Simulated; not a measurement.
The numbers below are computed, except where a source is named.
Species: Hs2+. Configuration: [Rn] 5f14 6d5 7s1.

Level of theory: scalar-relativistic Kohn-Sham, BLYP, spin-unpolarised, spherical densities, finite nucleus; Fermi nuclear charge, rms radius 5.97 fm (estimated from 0.836 A^(1/3) + 0.57 fm) (a radial shooting solver on a logarithmic mesh with Libxc functionals).

Energy parts (hartree):
| part | energy |
|---|---|
| total | -42525.6381 |
| kinetic | 54617.5151 |
| electron-nucleus | -111765.1977 |
| Hartree | 15259.2771 |
| exchange-correlation | -637.2327 |

Orbitals (lengths in bohr, moments of r in powers of bohr; r(max) is where P^2 peaks):
orbital	occ.	eigenvalue (hartree)	r(max)
1s	2	-6400.140	0.005804
2s	2	-1280.317	0.03682
2p	6	-986.7290	0.03347
3s	2	-339.9174	0.1060
3p	6	-261.1259	0.1133
3d	10	-209.4342	0.09359
4s	2	-95.34833	0.2348
4p	6	-69.80920	0.2598
4d	10	-50.12061	0.2623
4f	14	-31.27810	0.2219
5s	2	-24.15467	0.4706
5p	6	-15.75337	0.5346
5d	10	-8.72566	0.5902
5f	14	-2.28379	0.6695
6s	2	-4.55263	0.9525
6p	6	-2.43316	1.159
6d	5	-0.84169	1.560
7s	1	-0.87398	2.234

The highest occupied level is 6d at -22.904 eV. Summed over all electrons, <r^2> = 61.92 bohr^2, which gives a Langevin (diamagnetic) susceptibility term of -49 x 10^-6 cm^3/mol. The electron density at the nucleus is 2.822e+07 e/bohr^3 (large components only).

Cost: the run behind this needed 0.18 s (wall time) on one thread (processor not recorded).
